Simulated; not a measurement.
`C[CH2][Zn][Cl]` + `C=CF` → `C[CH2][Zn][F]` + `C=CCl` at 400 K and 1 bar (formal exchange of groups at a Zn–Cl bond).

Gas-phase electronic energies from the program, PBE0-D4/def2-TZVP geometries. CCSD(T)/CBS adds triple-zeta CCSD(T) − MP2 to the extrapolated MP2 energy (def2 sets, frozen cores). This one scheme is used for every species. Scalar relativity is left out up to krypton. One conformer a species, not always the lowest.

```json
{"species": "`C[CH2][Zn][Cl]`", "CCSD(T)/CBS energy (Eh)": "-2317.32947", "H − E (kJ/mol)": "201.3", "S (J/(mol·K))": "362.7"}
{"species": "`C=CF`", "CCSD(T)/CBS energy (Eh)": "-177.66469", "H − E (kJ/mol)": "132.8", "S (J/(mol·K))": "268.3"}
{"species": "`C[CH2][Zn][F]`", "CCSD(T)/CBS energy (Eh)": "-1957.32060", "H − E (kJ/mol)": "202.3", "S (J/(mol·K))": "349.5"}
{"species": "`C=CCl`", "CCSD(T)/CBS energy (Eh)": "-537.65823", "H − E (kJ/mol)": "130.0", "S (J/(mol·K))": "280.5"}
```

H − E and S are ideal-gas, rigid-rotor, harmonic terms from PBE0-D4/def2-TZVP, for one conformer and one mirror image of each species. 1 Eh = 2625.50 kJ/mol, R = 8.31446 J/(mol·K).

Q: By hand: ΔE, ΔH, ΔS and ΔG.

A: ΔE = (-1957.32060) + (-537.65823) − (-2317.32947) − (-177.66469) = 0.01533 Eh = 40.2 kJ/mol. Δ(H − E) = 202.3 + 130.0 − 201.3 − 132.8 = -1.8, so ΔH = 38.4 kJ/mol. ΔS = 349.5 + 280.5 − 362.7 − 268.3 = -1.0 J/(mol·K). ΔG = 38.4 − 400 × (-1.0)/1000 = 38.8 kJ/mol.

Q: By hand: the equilibrium constant, and the temperature at which ΔG would vanish if ΔH and ΔS stayed fixed.

A: log₁₀ K = −ΔG/(RT ln 10) = -5.1. ΔH and −TΔS have one sign here, so there is no such temperature. One of them is within its doubt of zero, so this could turn.

The number of gas molecules stays the same, so ΔS is small and ΔH decides. A doubt of 5 kJ/mol in ΔE shifts log₁₀ K by 0.7 here. Other conformers and mirror images would add mixing entropy, several J/(mol·K) or more a flexible species. These are equilibria of isolated gas molecules and say nothing of rates. Largest T1 diagnostic: 0.015 (customary marks: 0.02 for closed shells, 0.045 for open ones).

Wall times of runs on species here (6 to 9 atoms): PBE0-D4/def2-TZVP relaxation (4 runs), 4.2 to 16 s each; PBE0-D4/def2-TZVP vibrational analysis (4 runs), 15 s to 1.7 min each. They ran on 2 to 4 threads of various Arm Neoverse and Intel Xeon processors (where recorded). Some hosts were shared, so the times are rough. The program was a development build.
